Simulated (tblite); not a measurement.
Species: CH9ClSi3.
Bonds: C1–Si2, Si2–Si3, Si3–Si4, Si4–Cl5. Hydrogens: H6, H7, H8 on C1; H9, H10 on Si2; H11, H12 on Si3; H13, H14 on Si4.

Computed with GFN2-xTB (tblite), gas phase: L-BFGS steps from a force-field or distance-geometry start until the largest atomic force falls under 0.01 eV/Å.

Step 9: E = -448.5729 eV
```
atom  x, y, z in Å  |  force x, y, z in eV/Å
C1     -1.8239    0.7715    0.6360    0.069  -0.123   0.047
Si2    -1.4176   -0.7609   -0.4484   -0.188   0.172   0.129
Si3     0.8228   -0.7325   -1.0459   -0.110   0.056  -0.056
Si4     2.1802    0.4337    0.4050    0.286   0.011   0.316
Cl5     2.8067   -0.7557    1.9610   -0.079   0.135  -0.236
H6     -1.5285    0.6348    1.6738    0.075  -0.110  -0.038
H7     -2.8868    0.9961    0.6531    0.004  -0.046  -0.100
H8     -1.3051    1.6614    0.2824   -0.062  -0.073  -0.075
H9     -1.7918   -1.9998    0.2703   -0.043   0.213  -0.090
H10    -2.2751   -0.6423   -1.6443    0.007  -0.094   0.112
H11     1.3250   -2.0864   -1.3076    0.036  -0.033  -0.003
H12     0.9665   -0.0412   -2.3402    0.015  -0.041  -0.028
H13     1.5203    1.5553    1.0924    0.070  -0.052  -0.106
H14     3.4067    0.9652   -0.2095   -0.080  -0.013   0.127
```

Step 10: E = -448.5842 eV
```
atom  x, y, z in Å  |  force x, y, z in eV/Å
C1     -1.8270    0.7718    0.6408    0.081  -0.168  -0.031
Si2    -1.4272   -0.7562   -0.4460   -0.086   0.147   0.064
Si3     0.8152   -0.7351   -1.0517   -0.017   0.137   0.100
Si4     2.1872    0.4385    0.4039    0.172  -0.063   0.217
Cl5     2.8100   -0.7516    1.9579   -0.072   0.103  -0.205
H6     -1.5216    0.6234    1.6742    0.023  -0.037  -0.049
H7     -2.8890    0.9976    0.6509   -0.010  -0.049  -0.021
H8     -1.3105    1.6573    0.2774   -0.018  -0.021  -0.031
H9     -1.8073   -1.9884    0.2694   -0.046   0.126  -0.034
H10    -2.2851   -0.6531   -1.6393   -0.019  -0.060   0.064
H11     1.3291   -2.0824   -1.3170    0.025  -0.070   0.018
H12     0.9771   -0.0524   -2.3439   -0.007   0.010  -0.082
H13     1.5284    1.5579    1.0942    0.054  -0.039  -0.105
H14     3.4201    0.9723   -0.1931   -0.081  -0.015   0.094
```

Step 11: E = -448.5903 eV
```
atom  x, y, z in Å  |  force x, y, z in eV/Å
C1     -1.8278    0.7699    0.6428    0.044  -0.104  -0.051
Si2    -1.4341   -0.7517   -0.4439    0.022   0.080  -0.014
Si3     0.8109   -0.7341   -1.0531    0.058   0.137   0.149
Si4     2.1945    0.4401    0.4075    0.033  -0.087   0.065
Cl5     2.8105   -0.7473    1.9522   -0.033   0.024  -0.102
H6     -1.5175    0.6164    1.6733    0.003  -0.004  -0.034
H7     -2.8897    0.9974    0.6498   -0.007  -0.055   0.023
H8     -1.3140    1.6543    0.2745    0.006  -0.002  -0.006
H9     -1.8170   -1.9798    0.2684   -0.052   0.059   0.009
H10    -2.2913   -0.6603   -1.6353   -0.044  -0.035   0.021
H11     1.3319   -2.0815   -1.3220   -0.005  -0.030   0.044
H12     0.9829   -0.0585   -2.3476   -0.022   0.027  -0.078
H13     1.5341    1.5587    1.0932    0.032  -0.008  -0.084
H14     3.4262    0.9760   -0.1820   -0.038  -0.001   0.057
```

Q: Estimate the geometry and energy of step 12. (The exact step hangs on the optimiser's Hessian estimate; all steps are aligned on step 11, rigid shifts and turns removed.)

A: E = -448.5926 eV, largest force 0.165 eV/Å
```
atom  x, y, z in Å  |  force x, y, z in eV/Å
C1     -1.8276    0.7677    0.6424    0.012  -0.029  -0.033
Si2    -1.4364   -0.7491   -0.4436    0.069   0.018  -0.054
Si3     0.8106   -0.7314   -1.0512    0.083   0.097   0.104
Si4     2.1983    0.4392    0.4107   -0.034  -0.060  -0.027
Cl5     2.8099   -0.7451    1.9479    0.001  -0.041  -0.016
H6     -1.5162    0.6141    1.6721    0.005  -0.002  -0.020
H7     -2.8896    0.9961    0.6501    0.000  -0.059   0.031
H8     -1.3152    1.6530    0.2737    0.010  -0.001  -0.001
H9     -1.8213   -1.9756    0.2683   -0.050   0.040   0.021
H10    -2.2942   -0.6635   -1.6335   -0.051  -0.024   0.003
H11     1.3327   -2.0818   -1.3228   -0.029   0.022   0.063
H12     0.9844   -0.0601   -2.3504   -0.028   0.018  -0.039
H13     1.5367    1.5586    1.0912    0.018   0.012  -0.067
H14     3.4274    0.9772   -0.1770   -0.006   0.010   0.036
```

The energy changes by -0.0024 eV. The first-order estimate −F·Δx gives -0.0035 eV and the mean of the old and new forces, exact on a quadratic surface, -0.0023 eV. The step makes an angle of 48° with the force vector and moves no atom by more than 0.006 Å.

Run on an Arm Neoverse V2 with one thread, on a shared host.
